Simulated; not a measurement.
Program: an electronic-structure code. Geometries: PBE0-D4/def2-TZVP. ΔE: electronic, gas phase. CBS: MP2 limit from def2 TZ/QZ plus the TZ coupled-cluster correction, frozen cores. This one scheme is used for every species. Functionals use def2-TZVPP. For Br, Ge outer-core shells are correlated without core-valence functions, which leaves a few kJ/mol of doubt a bond. Scalar relativity is left out up to krypton.

Reaction (formal exchange of groups at a Ge–N bond): `S=C=[N][GeH3]` + `CC(Cl)Br` → `Cl[CH]([GeH3])Br` + `CN=C=S`

| level | ΔE (kJ/mol) |
| --- | --- |
| ωB97X-V | 100.9 |
| BLYP | 91.8 |

Task: What does CCSD(T)/CBS give? (An estimate is asked.)

Result: Computed: +100.6 kJ/mol. The listed levels differ from it by 0.3, -8.8 kJ/mol.

Largest T1 diagnostic among the species: 0.016.

In def2-TZVPP, CCSD(T) changes the Hartree–Fock value by −15.2 kJ/mol (the triples alone add −1.5 kJ/mol) and MP2 changes it by −14.0 kJ/mol. From r2SCAN to r2SCAN0 (25 % exact exchange), in def2-TZVPP and without D4, ΔE moves by +3.3 kJ/mol.

CCSD(T)/CBS has its own doubt, a few kJ/mol and more with outer-core shells, so smaller differences from it don't rank the levels.

Wall-clock times of runs on species here (7 to 8 atoms): PBE0-D4/def2-TZVPP single point (4 runs), 2.6 to 3.6 s each; PBE0-D4/def2-TZVP vibrational analysis (4 runs), 75 s to 2.4 min each. They ran on 2 to 4 threads of AMD EPYC 7R13 (where recorded). Some hosts were shared with other jobs. The program was a development build.
